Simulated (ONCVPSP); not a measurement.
What the settings do to the ONCV potential of Ra

Base potential:

Ra, optimised norm-conserving Vanderbilt (ONCV), made with ONCVPSP 4.0.1 (PW91, fully relativistic). Core [Xe] 4f14 5d10, reference 6s2 6p6 7s1 (charge +1). Waves: 6s+7s: rc 3.10 bohr, ncon 4, nbas 9, qcut 3.8 1/bohr, 2 projectors; 6p: rc 3.30 bohr, ncon 3, nbas 7, qcut 4.6 1/bohr, 2 projectors, debl 2.1 Ha; d scattering state at 0.04 Ha: rc 3.00 bohr, ncon 4, nbas 8, qcut 2.9 1/bohr, 2 projectors, debl 3 Ha. Local part: polynomial inside 2.55 bohr (lpopt 4, dvloc0 -1 Ha). Core correction: none.

Open shells are filled in proportion to 2j + 1.

In the d channel the program set the typed energies aside and used 0.050, 3.050 Ha (j = l + 1/2; the other j can differ).

All-electron outer shells of the reference configuration (PW91, scalar-relativistic, ld1.x):

```json
{"shell": "6s", "level (eV)": "-40.72", "outermost node (bohr)": "0.86", "outermost maximum (bohr)": "1.51"}
{"shell": "6p", "level (eV)": "-22.25", "outermost node (bohr)": "0.98", "outermost maximum (bohr)": "1.84"}
{"shell": "7s", "level (eV)": "-7.73", "outermost node (bohr)": "1.98", "outermost maximum (bohr)": "3.80"}
```

Cutoffs, loose and tight: the cutoffs (Ha) at which the residual kinetic energy of the hardest occupied pseudo-wave falls to 1 and 0.1 mHa per electron. They do not see the model core or the augmentation charge, which bear on the density cutoff. Test errors are all-electron minus pseudo excitation energies from the reference, over the configurations 6s2 6p6 7s2; 6s2 6p6 7s0; 6s2 6p6 7s1.5; 6s2 6p6 7s0 7p1. A dash means not determined; rows that change the core or the reference have their own tests.

```tsv
change	outcome	cutoff, loose	cutoff, tight	bound ghosts	GHOST(+) flags above zero	largest test error (meV)
base	generated, projector energies reset by the program	4.5 Ha	6.4 Ha	none	none	+8.7
s: qcut 2.5; p: qcut 3; d: qcut 1.9	generated, projector energies reset by the program	3.8 Ha	14 Ha	none	none	+8.9
s: qcut 2.9; p: qcut 3.5; d: qcut 2.2	generated, projector energies reset by the program	4.2 Ha	7.8 Ha	none	none	+13
s: qcut 3.3; p: qcut 3.9; d: qcut 2.5	generated, projector energies reset by the program	4.5 Ha	5.5 Ha	none	none	+14
s: qcut 3.7; p: qcut 4.5; d: qcut 2.8	generated, projector energies reset by the program	4.6 Ha	5.9 Ha	none	none	+9.6
s: qcut 4.1; p: qcut 4.9; d: qcut 3.1	generated, projector energies reset by the program	5.1 Ha	7.5 Ha	none	none	+6.7
s: qcut 4.5; p: qcut 5.4; d: qcut 3.4	generated, projector energies reset by the program	6.8 Ha	8.9 Ha	none	none	+5.0
s: qcut 4.7; p: qcut 5.7; d: qcut 3.6	generated, projector energies reset by the program	7.4 Ha	9.5 Ha	none	none	+4.4
s: qcut 5.2; p: qcut 6.3; d: qcut 4	generated, projector energies reset by the program	8.2 Ha	10 Ha	none	none	+4.4
s: qcut 5.5; p: qcut 6.6; d: qcut 4.2	generated, projector energies reset by the program	8.3 Ha	10 Ha	none	none	+4.5
```

Run times: 10 timed runs behind this needed 7.1 to 7.5 s of wall time each (median 7.3 s), on one thread (processor not recorded).
